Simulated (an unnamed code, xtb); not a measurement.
One start, two levels: C3H9O2Si (intended: SMILES CO[Si](C)OC), reference geometry (rough xTB geometry).

```xyz
15

C      0.9600    -1.7790     1.1285
O      0.9137    -0.6104     0.3796
Si     0.0725     0.7791     0.6447
C     -1.7858     0.3594     0.8330
O      0.4062     1.7038    -0.6424
C      0.6895     1.3227    -1.9661
H     -0.0323    -2.2301     1.2187
H      1.6262    -2.4753     0.6191
H      1.3437    -1.5830     2.1327
H     -2.1731    -0.0431    -0.1029
H     -1.9392    -0.3854     1.6105
H     -2.3789     1.2316     1.0903
H     -0.0559     1.7734    -2.6242
H      0.6736     0.2398    -2.0854
H      1.6798     1.6965    -2.2361
```
Charge 0, spin multiplicity 2.

With GFN2-xTB in xtb the first stationary point (minimum) lies 0.034 eV below the start; the intended bonds are there; point group C1.

Q: What does B3LYP (VWN5)/def2-TZVP, unrestricted as run in the unnamed code give from the same start?

A: The same connectivity: the first stationary point (minimum) lies 0.134 eV below the start; the intended bonds are there; point group C1.
Bond lengths (Å): C1–O2 1.417, C1–H7 1.095, C1–H8 1.091, C1–H9 1.095, O2–Si3 1.657, Si3–C4 1.882, Si3–O5 1.645, C4–H10 1.094, C4–H11 1.091, C4–H12 1.091, O5–C6 1.420, C6–H13 1.091, C6–H14 1.093, C6–H15 1.095; angles (°): O2–C1–H7 111.3, O2–C1–H8 108.1, O2–C1–H9 111.6, H7–C1–H8 108.5, H7–C1–H9 108.7, H8–C1–H9 108.6, C1–O2–Si3 127.0, O2–Si3–C4 112.1, O2–Si3–O5 106.5, C4–Si3–O5 105.7, Si3–C4–H10 109.4, Si3–C4–H11 111.1, Si3–C4–H12 110.4, H10–C4–H11 108.9 (the first ones only). GFN2-xTB: This xTB method has no spin polarisation; the multiplicity only sets the occupations.
B3LYP (VWN5): <S²> = 0.75. Bonds are judged by distance (1.2 times the sum of covalent radii, 1.32 for bridging hydrogen, 1.5 where pieces are held stiffly; atoms across a flat four-ring of two O, N, S or halogen bridges, and doubly bridged s-block atoms, are not joined).
